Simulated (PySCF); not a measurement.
Compound: C2H10BOP.
SMILES: `CCO[BH2-][PH3+]`

Torsions of this conformer, `[CH3:1][CH2:2][O:3][BH2-:4][PH3+:5]`: C1–C2–O3–B4 178°, C2–O3–B4–P5 -176°.

The closed-shell ground state was solved at several levels (PySCF, density fitting, gas phase, non-relativistic). Geometry: PBE0-D3(BJ)/def2-SVP, one conformer, isolated molecule.

| level | basis functions | total energy (Eh) | HOMO (eV) | LUMO (eV) | gap (eV) | dipole (D) |
| --- | --- | --- | --- | --- | --- | --- |
| B3LYP/def2-SVPD | 187 | -523.4593 | -6.35 | -0.18 | 6.17 | 3.42 |
| B3LYP/cc-pVTZ | 294 | -523.7696 | -6.29 | -0.04 | 6.25 | 3.44 |

(1) What might B3LYP/6-31G* (94 basis functions) give for the same quantities?

(2) How much does the basis alone move the frontier levels among the 3 B3LYP rows (the withheld one included)?

(3) How far do the dipole and the HOMO energy spread over the levels?

Answers

(1) Total energy -523.6511 Eh, HOMO -5.93 eV, LUMO 0.31 eV, gap 6.24 eV, dipole 3.53 D.

(2) The HOMO by 0.42 eV and the LUMO by 0.49 eV. By rising basis size (HOMO, LUMO in eV): 6-31G* -5.93, 0.31; def2-SVPD -6.35, -0.18; cc-pVTZ -6.29, -0.04.

(3) The dipole runs from 3.42 to 3.53 D (mean 3.46 D) and the HOMO from -6.35 to -5.93 eV.

Wall time of the runs with 15 atoms in the input: B3LYP/6-31G* indirect spin-spin coupling, 12 s on one thread of Arm Neoverse V2; TDDFT B3LYP/def2-SVPD, 27 s on one thread of Intel Xeon Platinum 8259CL; B3LYP/cc-pVTZ indirect spin-spin coupling, 67 s on one thread of Arm Neoverse V2. The times give a sense of scale, and aren't a controlled comparison. The hosts were shared, so the times are rough.
